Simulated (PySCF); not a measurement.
A geometry optimisation on `CCC(C)(C)C[C@H](C)F`.

Computed with PBE0-D3(BJ)/def2-SVP geometry optimisation, gas phase (PySCF 2.14.0). Start geometry: GFN2-xTB. The input is one job of a driver script: a line of settings, then coordinates in Å.

Input:
```
{"job": {"xc": "PBE0", "basis": "def2-SVP", "d3": "d3bj", "grid": 1, "kind": "geom"}, "charge": 0, "multiplicity": 1}
C      1.511726     0.793686     1.609906
C      1.482957     0.675553     0.089401
C      0.636410    -0.478314    -0.481754
C      1.285326    -1.823413    -0.134875
C      0.605119    -0.336621    -2.006565
C     -0.797949    -0.499647     0.080965
C     -1.628344     0.770664    -0.094477
C     -2.840174     0.788357     0.828132
F     -2.090652     0.851486    -1.400907
H      1.882666    -0.118007     2.070228
H      2.174962     1.606487     1.898556
H      0.525092     1.009106     2.012091
H      1.126536     1.619704    -0.328078
H      2.506991     0.540780    -0.267157
H      1.315161    -1.981809     0.940251
H      0.722108    -2.640313    -0.580711
H      2.302693    -1.864485    -0.516862
H      1.615361    -0.371968    -2.408772
H      0.030020    -1.144017    -2.453383
H      0.152397     0.604621    -2.304192
H     -0.754345    -0.723412     1.147630
H     -1.343822    -1.313616    -0.402578
H     -1.027657     1.675318     0.054347
H     -3.438977    -0.106341     0.675091
H     -2.518778     0.830063     1.864742
H     -3.455873     1.658751     0.614035
```

Output:
```
step   0  E = -414.17693680  max force = 0.015550
step   1  E = -414.17946499  max force = 0.002575
step   2  E = -414.17951613  max force = 0.000584
step   3  E = -414.17953172  max force = 0.000293
step   4  E = -414.17954967  max force = 0.000715
step   5  E = -414.17958230  max force = 0.000749
step   6  E = -414.17963016  max force = 0.000491
step   7  E = -414.17969158  max force = 0.000319
step   8  E = -414.17972922  max force = 0.000516
step   9  E = -414.17973807  max force = 0.000435
optimisation converged
```

Energies in Eh; «max force» is the largest Cartesian gradient component in Eh/bohr.

How much energy does the optimisation release, in kJ/mol?

E(step 0) − E(last step) = 0.002801 Eh, which is 7.4 kJ/mol.

Summary of the converged run: final energy -414.17974 Eh after 9 steps; dipole 1.67 D.

Rough CPU time on one thread of a shared machine: about 9 min.
Labels such as C1 count atoms from 1, the log's own numbers from 0.

Run time: the PBE0-D3(BJ)/def2-SVP geometry optimisation behind this (26 atoms in its input) needed 9 min of wall time on one thread (processor not recorded).
